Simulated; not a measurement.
The numbers below are computed, except where a source is named.
Po4+, 80 electrons, occupied as [Hg].

Level of theory: Dirac Kohn-Sham, exchange-only LDA, spin-unpolarised, spherical densities, finite nucleus; Fermi nuclear charge, rms radius 5.5628 fm (a radial shooting solver on a logarithmic mesh with Libxc functionals).

Energy parts (eV):
| part | energy |
|---|---|
| total | -604547.34 |
| kinetic | 709369.03 |
| electron-nucleus | -1531992.11 |
| Hartree | 228556.33 |
| exchange | -10480.60 |

Orbitals (lengths in bohr, moments of r in powers of bohr; r(max) is where P^2 peaks):
| orbital | occ. | eigenvalue (eV) | r(max) | <r^2> | small-component weight |
|---|---|---|---|---|---|
| 1s1/2 | 2 | -93001.52 | 0.009488 | 0.0003362 | 1.03e-01 |
| 2s1/2 | 2 | -16804.47 | 0.05552 | 0.005025 | 2.39e-02 |
| 2p1/2 | 2 | -16168.09 | 0.04041 | 0.003519 | 2.40e-02 |
| 2p3/2 | 4 | -13714.61 | 0.04837 | 0.004697 | 2.10e-02 |
| 3s1/2 | 2 | -4107.056 | 0.1563 | 0.03254 | 8.07e-03 |
| 3p1/2 | 2 | -3816.348 | 0.1453 | 0.02947 | 8.03e-03 |
| 3p3/2 | 4 | -3265.268 | 0.1613 | 0.03576 | 7.14e-03 |
| 3d3/2 | 4 | -2785.258 | 0.1249 | 0.02717 | 7.04e-03 |
| 3d5/2 | 6 | -2668.776 | 0.1293 | 0.02887 | 6.80e-03 |
| 4s1/2 | 2 | -984.1187 | 0.3503 | 0.1549 | 2.82e-03 |
| 4p1/2 | 2 | -856.7811 | 0.3472 | 0.1564 | 2.72e-03 |
| 4p3/2 | 4 | -719.8089 | 0.3796 | 0.1870 | 2.37e-03 |
| 4d3/2 | 4 | -511.7232 | 0.3697 | 0.1924 | 2.17e-03 |
| 4d5/2 | 6 | -486.1571 | 0.3794 | 0.2027 | 2.09e-03 |
| 4f5/2 | 6 | -215.2071 | 0.3320 | 0.2163 | 1.73e-03 |
| 4f7/2 | 8 | -209.2257 | 0.3364 | 0.2223 | 1.70e-03 |
| 5s1/2 | 2 | -210.3610 | 0.7535 | 0.7337 | 7.95e-04 |
| 5p1/2 | 2 | -165.2741 | 0.7857 | 0.8288 | 7.07e-04 |
| 5p3/2 | 4 | -137.8341 | 0.8615 | 1.007 | 5.96e-04 |
| 5d3/2 | 4 | -73.9439 | 0.9804 | 1.487 | 4.11e-04 |
| 5d5/2 | 6 | -70.4073 | 1.010 | 1.584 | 3.87e-04 |
| 6s1/2 | 2 | -52.8183 | 1.727 | 3.979 | 1.64e-04 |
| 6p1/2 | 0 | -41.4660 | 1.928 | 5.066 | 1.29e-04 |
| 6p3/2 | 0 | -37.3710 | 2.118 | 6.024 | 1.11e-04 |
| 7s1/2 | 0 | -22.4205 | 3.693 | 16.23 | 5.33e-05 |

The highest occupied level is 6s1/2 at -52.818 eV. For comparison, the ionisation energy in NIST's Atomic Spectra Database is 57 eV (theoretical). In exact Kohn-Sham theory the highest level is minus the ionisation energy, but local and semilocal functionals leave it too shallow, through self-interaction and a potential that decays too fast; potentials with the right tail come closer.

The run behind this took 0.2 s on one thread (processor not recorded).
